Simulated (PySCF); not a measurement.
Someone meant to run HF/def2-SVPD, IEF-PCM(water) run with PySCF on SZn (SMILES [S]=[Zn]), singlet, at a GFN2-xTB geometry (such geometries of metal compounds can be far from the true shape).

Input for PySCF:
```python
from pyscf import gto, scf, solvent

mol = gto.Mole()
mol.atom = '''
    Zn   -0.00000000   -0.00000000   -0.71518295
    S     0.00000000    0.00000000    1.34096803
'''
mol.basis = 'def2-svpd'
mol.verbose = 4
mol.build()

mf = scf.RHF(mol)
mf = mf.PCM()
mf.with_solvent.method = 'IEFPCM-SMD'
mf.with_solvent.eps = 78.3553
mf.kernel()
```

The log (banner, timings and long lists left out):

```
[INPUT]  1 Zn     0.000000000000   0.000000000000  -0.715182950000 AA    0.000000000000   0.000000000000  -1.351499904459 Bohr   0.0
[INPUT]  2 S      0.000000000000   0.000000000000   1.340968030000 AA    0.000000000000   0.000000000000   2.534062318498 Bohr   0.0

nuclear repulsion = 123.534246128949
number of shells = 23
number of NR pGTOs = 121
number of NR cGTOs = 61
basis = def2-svpd
ecp = {}

******** <class 'pyscf.solvent._attach_solvent.PCMRHF'> ********
method = PCMRHF
initial guess = minao
damping factor = 0
level_shift factor = 0
DIIS = <class 'pyscf.scf.diis.CDIIS'>
diis_start_cycle = 1
diis_space = 8
diis_damp = 0
SCF conv_tol = 1e-09
SCF conv_tol_grad = None
SCF max_cycles = 50
direct_scf = True
direct_scf_tol = 1e-13
******** <class 'pyscf.solvent.pcm.PCM'> (In testing) ********

WARN: PCM is an experimental feature. It is still in testing.
Features and APIs may be changed in the future.

lebedev_order = 29 (302 grids per sphere)
eps = 78.3553
frozen = False
Set gradient conv threshold to 3.16228e-05
Initial guess from minao.
Traceback (most recent call last):
  File "input.py", line 16, in <module>
  File "<string>", line 2, in kernel
  File "site-packages/pyscf/scf/hf.py", line 2099, in scf
  File "site-packages/pyscf/scf/hf.py", line 132, in kernel
  File "site-packages/pyscf/solvent/_attach_solvent.py", line 88, in get_veff
  File "site-packages/pyscf/solvent/ddcosmo.py", line 764, in kernel
  File "site-packages/pyscf/solvent/pcm.py", line 470, in _get_vind
  File "site-packages/pyscf/solvent/pcm.py", line 445, in build
RuntimeError: Unknown implicit solvent model: IEFPCM-SMD
```

### Question
Diagnose this run.

### Answer
The model's name is misspelt. The program stops before any SCF cycle: `RuntimeError: Unknown implicit solvent model: IEFPCM-SMD`. Mend: 'IEF-PCM'.
```diff
 mf = mf.PCM()
-mf.with_solvent.method = 'IEFPCM-SMD'
+mf.with_solvent.method = 'IEF-PCM'
 mf.with_solvent.eps = 78.3553
```
The mended run converges to -2175.02765 Eh.
